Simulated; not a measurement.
Program: an electronic-structure code.

Input:

```yaml
crystal:
  periodic: [false, false, false]
  atoms:
    - { symbol: Ga, position_ang: [0.107202, -0.216278, -0.21614] }
    - { symbol: S, position_ang: [1.163636, -1.908593, -1.192419] }
    - { symbol: C, position_ang: [0.654404, 0.313572, 1.594089] }
    - { symbol: H, position_ang: [1.532519, -0.246022, 1.94706] }
    - { symbol: C, position_ang: [-1.323058, 0.566793, -1.310219] }
    - { symbol: H, position_ang: [1.992773, -2.159642, -0.156191] }
    - { symbol: H, position_ang: [0.888469, 1.389642, 1.625158] }
    - { symbol: H, position_ang: [-0.172639, 0.141801, 2.30214] }
    - { symbol: H, position_ang: [-1.00447, 0.666121, -2.358903] }
    - { symbol: H, position_ang: [-2.200493, -0.100233, -1.295375] }
    - { symbol: H, position_ang: [-1.638346, 1.55294, -0.939198] }
basis:
  gaussian: { orbitals: def2-SVP }
hamiltonian:
  xc: pbe0
  dispersion: d4
neb:
  order_check: false
  images: 3
  f_tol: 0.05
  max_iterations: 8
  climbing: false
  final_atoms:
    - { symbol: Ga, position_ang: [-0.31502358, 0.37522732, 0.19518695] }
    - { symbol: S, position_ang: [1.38773896, -1.59307281, -0.58560002] }
    - { symbol: C, position_ang: [0.37176161, 0.66629402, 1.82782551] }
    - { symbol: H, position_ang: [2.34993124, -0.96031264, 0.12169988] }
    - { symbol: C, position_ang: [-1.32706772, 0.57563302, -1.45446103] }
    - { symbol: H, position_ang: [1.04813546, -2.38139557, 0.45673916] }
    - { symbol: H, position_ang: [-0.07571965, 1.40296668, 2.5023689] }
    - { symbol: H, position_ang: [1.15684992, 0.04210078, 2.26468265] }
    - { symbol: H, position_ang: [-0.66509502, 0.83676931, -2.29306602] }
    - { symbol: H, position_ang: [-1.86820384, -0.34836171, -1.70439626] }
    - { symbol: H, position_ang: [-2.06331038, 1.38425259, -1.33097771] }
  initial_path:
    images:
      - { positions_ang: [[0.107202, -0.216278, -0.21614], [1.163636, -1.908593, -1.192419], [0.654404, 0.313572, 1.594089], [1.532519, -0.246022, 1.94706], [-1.323058, 0.566793, -1.310219], [1.992773, -2.159642, -0.156191], [0.888469, 1.389642, 1.625158], [-0.172639, 0.141801, 2.30214], [-1.00447, 0.666121, -2.358903], [-2.200493, -0.100233, -1.295375], [-1.638346, 1.55294, -0.939198]] }
      - { positions_ang: [[-0.04765516, 0.03165783, -0.10729557], [1.46953569, -1.6561089, -0.86234518], [0.73987422, 0.32270574, 1.66969652], [1.60814166, -0.36459094, 1.48155766], [-1.43109, 0.58422607, -1.42667816], [1.58190424, -2.25724188, 0.01118977], [1.0628739, 1.33793528, 1.84681159], [0.09063535, -0.02067578, 2.44277356], [-0.98205536, 0.70967316, -2.40894866], [-2.17851035, -0.19576317, -1.48566121], [-1.91365722, 1.50828361, -1.16109831]] }
      - { positions_ang: [[-0.20251231, 0.27959366, 0.00154885], [1.77543538, -1.40362481, -0.53227136], [0.82534445, 0.33183948, 1.74530404], [1.68376432, -0.48315989, 1.01605532], [-1.53912199, 0.60165913, -1.54313733], [1.17103548, -2.35484177, 0.17857055], [1.23727881, 1.28622856, 2.06846517], [0.3539097, -0.18315257, 2.58340711], [-0.95964071, 0.75322531, -2.45899432], [-2.15652769, -0.29129333, -1.67594741], [-2.18896843, 1.46362722, -1.38299862]] }
      - { positions_ang: [[-0.25876795, 0.32741049, 0.0983679], [1.58158717, -1.49834881, -0.55893569], [0.59855303, 0.49906675, 1.78656477], [2.01684778, -0.72173626, 0.5688776], [-1.43309486, 0.58864608, -1.49879918], [1.10958547, -2.36811867, 0.31765486], [0.58077958, 1.34459762, 2.28541703], [0.75537981, -0.07052589, 2.42404488], [-0.81236786, 0.79499731, -2.37603017], [-2.01236576, -0.31982752, -1.69017183], [-2.12613941, 1.42393991, -1.35698817]] }
      - { positions_ang: [[-0.31502358, 0.37522732, 0.19518695], [1.38773896, -1.59307281, -0.58560002], [0.37176161, 0.66629402, 1.82782551], [2.34993124, -0.96031264, 0.12169988], [-1.32706772, 0.57563302, -1.45446103], [1.04813546, -2.38139557, 0.45673916], [-0.07571965, 1.40296668, 2.5023689], [1.15684992, 0.04210078, 2.26468265], [-0.66509502, 0.83676931, -2.29306602], [-1.86820384, -0.34836171, -1.70439626], [-2.06331038, 1.38425259, -1.33097771]] }
  spring: -5.0
```

Run as:

```bash
$ dft run input.yaml --threads 2 --pin off --max-ram 3072MiB --backend cpu --events-out ev --progress --plain --runs-dir out
```

What does the program answer?

The program refused the input.

```
Error: invalid value for `neb.spring`: must be finite and > 0; got -5 eV/Å²
```

Run time: the PBE0-D4/def2-SVP path search behind this (11 atoms in its input) lasted 0.03 s of wall time on 2 threads of Arm Neoverse V2. The host was shared, and the program was a development build.
